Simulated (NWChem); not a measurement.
```
          SMILES  formula  geometry optimised at
-  -------------  -------  ---------------------
A          BrBBr    BHBr2          PBE0/def2-SVP
B     F/C=C(\F)I   C2HF2I          PBE0/def2-SVP
C  [Br][GaH][Br]   GaHBr2          PBE0/def2-SVP
D    F/C(=C\F)Cl  C2HClF2          PBE0/def2-SVP
```

Q: Rank by static isotropic polarisability, lowest first, as NWChem gives it at PBE/def2-SVPD; def2 core potentials past Kr.

A: D (42.7 bohr³), A (60.5 bohr³), B (63.2 bohr³), C (76.1 bohr³)
